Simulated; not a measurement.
The numbers below are computed, except where a source is named.
Species: Pm2+. Configuration: [Kr] 4d10 4f5 5s2 5p5 5d1 (not the ground configuration).

Code: a radial shooting solver on a logarithmic mesh with Libxc functionals. Model: Dirac Kohn-Sham, exchange-only LDA, spin-unpolarised, spherical densities, finite nucleus; open shells fill j = l - 1/2 first; Fermi nuclear charge, rms radius 4.962 fm.

Energy parts (hartree):
| part | energy |
|---|---|
| total | -10012.1921 |
| kinetic | 10827.3141 |
| electron-nucleus | -24480.6803 |
| Hartree | 3857.2986 |
| exchange | -216.1244 |

Orbitals (lengths in bohr, moments of r in powers of bohr; r(max) is where P^2 peaks; r(90%) holds 90 % of the orbital's charge):
| orbital | occ. | eigenvalue (hartree) | r(90%) | <r^2> | r(max) |
|---|---|---|---|---|---|
| 1s1/2 | 2 | -1651.633 | 0.0419 | 0.0007328 | 0.01480 |
| 2s1/2 | 2 | -268.8655 | 0.153 | 0.01152 | 0.08403 |
| 2p1/2 | 2 | -254.7619 | 0.136 | 0.008396 | 0.06371 |
| 2p3/2 | 4 | -234.1996 | 0.144 | 0.009643 | 0.06926 |
| 3s1/2 | 2 | -58.99241 | 0.383 | 0.07766 | 0.2391 |
| 3p1/2 | 2 | -52.92765 | 0.376 | 0.07268 | 0.2259 |
| 3p3/2 | 4 | -48.79549 | 0.393 | 0.07999 | 0.2378 |
| 3d3/2 | 4 | -38.20772 | 0.366 | 0.06456 | 0.1897 |
| 3d5/2 | 6 | -37.31124 | 0.371 | 0.06661 | 0.1931 |
| 4s1/2 | 2 | -12.11700 | 0.854 | 0.3979 | 0.5525 |
| 4p1/2 | 2 | -9.81043 | 0.887 | 0.4218 | 0.5589 |
| 4p3/2 | 4 | -8.90399 | 0.929 | 0.4626 | 0.5846 |
| 4d3/2 | 4 | -5.10263 | 1.03 | 0.5426 | 0.5982 |
| 4d5/2 | 6 | -4.94174 | 1.04 | 0.5591 | 0.6067 |
| 4f5/2 | 5 | -0.60179 | 1.77 | 1.375 | 0.6349 |
| 4f7/2 | 0 | -0.58416 | 1.80 | 1.421 | 0.6402 |
| 5s1/2 | 2 | -2.04994 | 2.06 | 2.304 | 1.286 |
| 5p1/2 | 2 | -1.42379 | 2.35 | 2.928 | 1.405 |
| 5p3/2 | 3 | -1.29782 | 2.48 | 3.262 | 1.480 |
| 5d3/2 | 1 | -0.51345 | 3.84 | 7.324 | 2.022 |
| 5d5/2 | 0 | -0.50305 | 3.91 | 7.582 | 2.060 |

The highest occupied level is 5d3/2 at -13.972 eV. The configuration is held as typed, so some empty levels lie below it. Summed over all electrons, <r^2> = 44.82 bohr^2, which gives a Langevin (diamagnetic) susceptibility term of -35.5 x 10^-6 cm^3/mol. The density falls to 0.001 e/bohr^3 at r = 3.85 bohr.

Run time: the calculation behind this took 0.16 s (wall time) on one thread (processor not recorded).
